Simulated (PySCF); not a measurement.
PySCF input (TPSSh/def2-TZVPD):

```python
from pyscf import gto, scf, dft

mol = gto.M(
    atom='''
    Se   -0.25163197    0.14091670   -0.01398978
    F    -1.02435642   -1.47659625    0.26426402
    F     0.72848531    1.57343437   -0.54137923
    F     1.24648076   -0.62919008    0.32996550
    ''',
    basis='def2-tzvpd',
    charge=0,
    spin=1,
    verbose=4,
)

mf = dft.UKS(mol, xc='tpssh').density_fit(auxbasis='def2-universal-jkfit')
mf.grids.level = 3
mf.conv_tol = 1e-9
mf.max_cycle = 100
mf.max_memory = 1500
mf.kernel()
if not mf.converged:
    mf = mf.newton()
    mf.kernel(mf.make_rdm1())
for _ in range(2):
    mo, _, stable, _ = mf.stability(return_status=True)
    if stable:
        break
    mf.kernel(mf.make_rdm1(mo, mf.mo_occ))
mf.analyze()
```

Output:

```
PySCF version 2.14.0

[INPUT] verbose = 4
[INPUT] num. atoms = 4
[INPUT] num. electrons = 61
[INPUT] charge = 0
[INPUT] spin (= nelec alpha-beta = 2S) = 1
[INPUT] symmetry False subgroup None
[INPUT] Mole.unit = angstrom
[INPUT] Symbol           X                Y                Z      unit          X                Y                Z       unit  Magmom
[INPUT]  1 Se    -0.251631970000   0.140916700000  -0.013989780000 AA   -0.475515507485   0.266293969377  -0.026436852743 Bohr   0.0
[INPUT]  2 F     -1.024356420000  -1.476596250000   0.264264020000 AA   -1.935753087740  -2.790362509060   0.499386622377 Bohr   0.0
[INPUT]  3 F      0.728485310000   1.573434370000  -0.541379230000 AA    1.376637721669   2.973360034278  -1.023058474228 Bohr   0.0
[INPUT]  4 F      1.246480760000  -0.629190080000   0.329965500000 AA    2.355507255940  -1.188996931493   0.623544425555 Bohr   0.0

nuclear repulsion = 319.944054816785
number of shells = 61
number of NR pGTOs = 277
number of NR cGTOs = 177
basis = def2-tzvpd
ecp = {}

******** <class 'pyscf.df.df_jk.DFUKS'> ********
method = DFUKS
initial guess = minao
damping factor = 0
level_shift factor = 0
DIIS = <class 'pyscf.scf.diis.CDIIS'>
diis_start_cycle = 1
diis_space = 8
diis_damp = 0
SCF conv_tol = 1e-09
SCF conv_tol_grad = None
SCF max_cycles = 100
direct_scf = False
number electrons alpha = 31  beta = 30
XC library pyscf.dft.libxc version 7.1.2
    S. Lehtola, C. Steigemann, M. J. T. Oliveira, and M. A. L. Marques,  SoftwareX 7, 1–5 (2018)
XC functionals = tpssh
    V. N. Staroverov, G. E. Scuseria, J. Tao, and J. P. Perdew,  J. Chem. Phys. 119, 12129 (2003)
radial grids:
    Treutler-Ahlrichs [JCP 102, 346 (1995); DOI:10.1063/1.469408] (M4) radial grids

becke partition: Becke, JCP 88, 2547 (1988); DOI:10.1063/1.454033
pruning grids: <function nwchem_prune>
grids dens level: 3
symmetrized grids: False
atomic radii adjust function: <function treutler_atomic_radii_adjust>
small_rho_cutoff = 0
Set gradient conv threshold to 3.16228e-05
tot grids = 63216
******** <class 'pyscf.df.df.DF'> ********
auxbasis = def2-universal-jkfit
init E= -2700.51970656215
  alpha nocc = 31  HOMO = -0.218615081753882  LUMO = -0.0900690534481399
  beta  nocc = 30  HOMO = -0.381923730470199  LUMO = -0.218615081753875

WARN: HOMO -0.218615081753882 >= LUMO -0.218615081753875

cycle= 1 E= -2700.87236273332  delta_E= -0.353  |g|= 0.835  |ddm|= 1.37
[...]
  beta  nocc = 30  HOMO = -0.349543664021944  LUMO = -0.205662107110349
  HOMO = -0.291663395692  LUMO = -0.20566210711  gap/eV = 2.34021
Extra cycle  E= -2701.09443251363  delta_E= -9.09e-13  |g|= 7.56e-06  |ddm|= 1.21e-05
converged SCF energy = -2701.09443251363  <S^2> = 0.75392468  2S+1 = 2.0039208
uhf_internal: lowest eigs of H = [0.2130881  0.28601036 0.29083228]
<class 'pyscf.df.df_jk.DFUKS'> wavefunction is stable in the internal stability analysis
**** SCF Summaries ****
Total Energy =                       -2701.094432513627908
Nuclear Repulsion Energy =             319.944054816785126
One-electron Energy =                -4396.151580334715618
Two-electron Energy =                 1375.113093004302982
Two-electron Coulomb Energy =         1493.564830695197770
DFT Exchange-Correlation Energy =     -118.451737690894859
HOMO-LUMO gap [eV] =                     2.340214261804349
**** MO energy ****
                             alpha | beta                alpha | beta
MO #1   energy= -453.783006983462  | -453.781242571504  occ= 1 | 1
MO #2   energy= -58.0264607051846  | -58.0258281638006  occ= 1 | 1
MO #3   energy= -52.0506359451393  | -52.0500185341062  occ= 1 | 1
MO #4   energy= -52.049833814391   | -52.0492307033992  occ= 1 | 1
MO #5   energy= -52.0489749411757  | -52.045525605256   occ= 1 | 1
MO #6   energy= -24.6596080693999  | -24.6569308106819  occ= 1 | 1
MO #7   energy= -24.6074897902095  | -24.6035526510282  occ= 1 | 1
MO #8   energy= -24.6074797003257  | -24.6035431653542  occ= 1 | 1
MO #9   energy= -7.91372030345592  | -7.91110790430801  occ= 1 | 1
MO #10  energy= -5.84985379357606  | -5.84868693467741  occ= 1 | 1
MO #11  energy= -5.84716534624564  | -5.84608425357651  occ= 1 | 1
MO #12  energy= -5.8428576034388   | -5.83583744863794  occ= 1 | 1
MO #13  energy= -2.21309007969788  | -2.21232841638445  occ= 1 | 1
MO #14  energy= -2.21173796186167  | -2.21103411092178  occ= 1 | 1
MO #15  energy= -2.20802129439905  | -2.20316913318872  occ= 1 | 1
MO #16  energy= -2.20613476355849  | -2.20116631429999  occ= 1 | 1
MO #17  energy= -2.2056970919273   | -2.19929768912137  occ= 1 | 1
MO #18  energy= -1.23151929679863  | -1.22564435605141  occ= 1 | 1
MO #19  energy= -1.15960513190589  | -1.15183321070876  occ= 1 | 1
MO #20  energy= -1.15629330335243  | -1.14840691085001  occ= 1 | 1
MO #21  energy= -0.748729998947113 | -0.723599923850834 occ= 1 | 1
MO #22  energy= -0.530739908848125 | -0.526103757734802 occ= 1 | 1
MO #23  energy= -0.525895975031287 | -0.520384058213549 occ= 1 | 1
MO #24  energy= -0.497448802622487 | -0.473535606439689 occ= 1 | 1
MO #25  energy= -0.454051143306772 | -0.451891936114829 occ= 1 | 1
MO #26  energy= -0.426550653265195 | -0.40558352063562  occ= 1 | 1
MO #27  energy= -0.417148673036382 | -0.404688068224558 occ= 1 | 1
MO #28  energy= -0.407751112202989 | -0.39641942099412  occ= 1 | 1
MO #29  energy= -0.388900805140692 | -0.386585201306057 occ= 1 | 1
MO #30  energy= -0.360518919859388 | -0.349543664021944 occ= 1 | 1
MO #31  energy= -0.291663395691693 | -0.205662107110349 occ= 1 | 0
MO #32  energy= -0.111222172859868 | -0.0961630456797806 occ= 0 | 0
MO #33  energy= -0.0292501406259105 | -0.0195421295394325 occ= 0 | 0
MO #34  energy= 0.0045735974169317 | 0.00934723825204742 occ= 0 | 0
MO #35  energy= 0.0245420060716024 | 0.0309055688482306 occ= 0 | 0
MO #36  energy= 0.0366151551941893 | 0.0382639006269484 occ= 0 | 0
MO #37  energy= 0.0476619793829344 | 0.0508153759729393 occ= 0 | 0
MO #38  energy= 0.0880440282795418 | 0.0909230343280991 occ= 0 | 0
MO #39  energy= 0.0902445926664506 | 0.097963571254616  occ= 0 | 0
MO #40  energy= 0.0998346900144954 | 0.108130202396655  occ= 0 | 0
MO #41  energy= 0.105646882000201  | 0.108434197313526  occ= 0 | 0
MO #42  energy= 0.111023148566763  | 0.111651101943767  occ= 0 | 0
MO #43  energy= 0.148094487632715  | 0.148890297743091  occ= 0 | 0
MO #44  energy= 0.155586817654111  | 0.160755279477363  occ= 0 | 0
MO #45  energy= 0.163395787680367  | 0.164760355445782  occ= 0 | 0
MO #46  energy= 0.171687339631928  | 0.173819547421642  occ= 0 | 0
MO #47  energy= 0.1752559408737    | 0.176707792336828  occ= 0 | 0
MO #48  energy= 0.178844369056922  | 0.181075549485111  occ= 0 | 0
MO #49  energy= 0.206336945432431  | 0.217292134082839  occ= 0 | 0
MO #50  energy= 0.233237008819336  | 0.234853671058145  occ= 0 | 0
MO #51  energy= 0.23737381293637   | 0.239668444834011  occ= 0 | 0
MO #52  energy= 0.269834830935037  | 0.272397971298057  occ= 0 | 0
MO #53  energy= 0.277087433192656  | 0.278733840322954  occ= 0 | 0
MO #54  energy= 0.291385827934113  | 0.300106728624604  occ= 0 | 0
MO #55  energy= 0.29691159452668   | 0.310158766099713  occ= 0 | 0
MO #56  energy= 0.339320718335119  | 0.358039383856356  occ= 0 | 0
MO #57  energy= 0.350739805484398  | 0.36133149062554   occ= 0 | 0
MO #58  energy= 0.374066518781111  | 0.378872967008141  occ= 0 | 0
MO #59  energy= 0.382502898875696  | 0.394872434971645  occ= 0 | 0
MO #60  energy= 0.387657432767551  | 0.408042864725086  occ= 0 | 0
MO #61  energy= 0.413629445940895  | 0.423952689475872  occ= 0 | 0
MO #62  energy= 0.434802788638931  | 0.439039230684308  occ= 0 | 0
MO #63  energy= 0.507918595169993  | 0.509794541059056  occ= 0 | 0
MO #64  energy= 0.521036319564303  | 0.522135116803115  occ= 0 | 0
MO #65  energy= 0.548902313227839  | 0.553568456349068  occ= 0 | 0
MO #66  energy= 0.555127761307486  | 0.557802007082475  occ= 0 | 0
MO #67  energy= 0.589098384058292  | 0.591784159930736  occ= 0 | 0
MO #68  energy= 0.620889881728916  | 0.624313061240948  occ= 0 | 0
MO #69  energy= 0.623805117813049  | 0.62758156627132   occ= 0 | 0
MO #70  energy= 0.627005141425585  | 0.630131204980197  occ= 0 | 0
MO #71  energy= 0.641684090008873  | 0.642555838798374  occ= 0 | 0
MO #72  energy= 0.649410163635318  | 0.650406697203645  occ= 0 | 0
MO #73  energy= 0.655304306104946  | 0.659587527251653  occ= 0 | 0
MO #74  energy= 0.661578185826935  | 0.664154068625807  occ= 0 | 0
MO #75  energy= 0.662860409238869  | 0.664263674092239  occ= 0 | 0
MO #76  energy= 0.705442087674     | 0.709202341563007  occ= 0 | 0
MO #77  energy= 0.712681882149658  | 0.71520176417668   occ= 0 | 0
MO #78  energy= 0.749543200691299  | 0.760050686491405  occ= 0 | 0
MO #79  energy= 0.779631640374606  | 0.787948866423163  occ= 0 | 0
MO #80  energy= 0.887302754798116  | 0.890716471167326  occ= 0 | 0
MO #81  energy= 0.906313219394709  | 0.913588957787695  occ= 0 | 0
MO #82  energy= 0.95190518614749   | 0.958524302817885  occ= 0 | 0
MO #83  energy= 0.996567453958174  | 1.00308561030146   occ= 0 | 0
MO #84  energy= 1.00300742462155   | 1.00687394295652   occ= 0 | 0
MO #85  energy= 1.03625215040282   | 1.04009961649551   occ= 0 | 0
MO #86  energy= 1.05252679608488   | 1.05532744087631   occ= 0 | 0
MO #87  energy= 1.11151517559998   | 1.11474995481469   occ= 0 | 0
MO #88  energy= 1.162467019403     | 1.17184764788786   occ= 0 | 0
MO #89  energy= 1.17638491471406   | 1.19844298847487   occ= 0 | 0
MO #90  energy= 1.19441910123318   | 1.21565080928642   occ= 0 | 0
MO #91  energy= 1.22457531053892   | 1.23443513404729   occ= 0 | 0
MO #92  energy= 1.24945481937675   | 1.26645147664832   occ= 0 | 0
MO #93  energy= 1.28741094863139   | 1.30460619317633   occ= 0 | 0
MO #94  energy= 1.30700424636066   | 1.3169457407739    occ= 0 | 0
MO #95  energy= 1.33953907350895   | 1.37103304190167   occ= 0 | 0
MO #96  energy= 1.35827187948171   | 1.37266425129129   occ= 0 | 0
MO #97  energy= 1.43543129794954   | 1.4475582578703    occ= 0 | 0
MO #98  energy= 1.45220397491781   | 1.4642264605072    occ= 0 | 0
MO #99  energy= 1.47163290058293   | 1.49515415882208   occ= 0 | 0
MO #100 energy= 1.51266774237533   | 1.52308965317587   occ= 0 | 0
MO #101 energy= 1.52180337230208   | 1.54016685666094   occ= 0 | 0
MO #102 energy= 1.5433296226116    | 1.54496831465971   occ= 0 | 0
MO #103 energy= 1.64226994983364   | 1.64972140041915   occ= 0 | 0
MO #104 energy= 1.93949156600203   | 1.94761304974669   occ= 0 | 0
[...]
```

It need not be the lowest isomer of its formula.
